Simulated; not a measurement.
Reactions of `FC1(Br)BO1`.

Program: an electronic-structure code. Geometries: PBE0-D4/def2-TZVP. ΔE: electronic, gas phase. CBS: MP2 limit from def2 TZ/QZ plus the TZ coupled-cluster correction, frozen cores. This one scheme is used for every species, atoms too. DFT in def2-TZVPP. Open shells (•) are unrestricted, without spin–orbit coupling. Spin–orbit coupling would lower the free atoms: a little for B, C, F, O; clearly for Br. Bonds to Br are less sure, by a few kJ/mol each and by 10 to 20 or more in all where they break to atoms, as the def2 sets lack core-valence functions. Scalar relativity is left out up to krypton. One conformer a species, not always the lowest.

```csv
reaction,PBE0-D4 (kcal/mol),ωB97X-V (kcal/mol),LDA (SPW92) (kcal/mol),ωB97M-V (kcal/mol)
`FC1(Br)BO1` → B• + Br• + C• + F• + H• + O•,551.6,546.2,665.3,547.0
`FC1(Br)BO1` + H₂ → `BrC1BO1` + H–F,-20.8,-19.4,-17.0,-19.9
`FC1(Br)BO1` + H₂ → `FC1BO1` + HBr,-18.5,-18.9,-16.5,-18.8
`FC1(Br)BO1` + NH₃ → `NC1(F)BO1` + HBr,-8.2,-8.8,-9.9,-8.5
```

(1) Give the CCSD(T)/CBS values in the same order. (Best estimate.)

Largest T1 diagnostic: 0.016, for `FC1BO1`.

## Answers

(1) The calculation gave: 542.1, -23.3, -18.9, -7.1 kcal/mol.

Wall-clock times of runs on species here (2 to 8 atoms): PBE0-D4/def2-TZVPP single point (8 runs), 0.05 to 4.5 s each; PBE0-D4/def2-TZVP vibrational analysis (8 runs), 0.15 s to 2.4 min each. They ran on 2 threads of various AMD EPYC and Arm Neoverse processors (where recorded). Some hosts were shared, so the times are rough. The program was a development build.
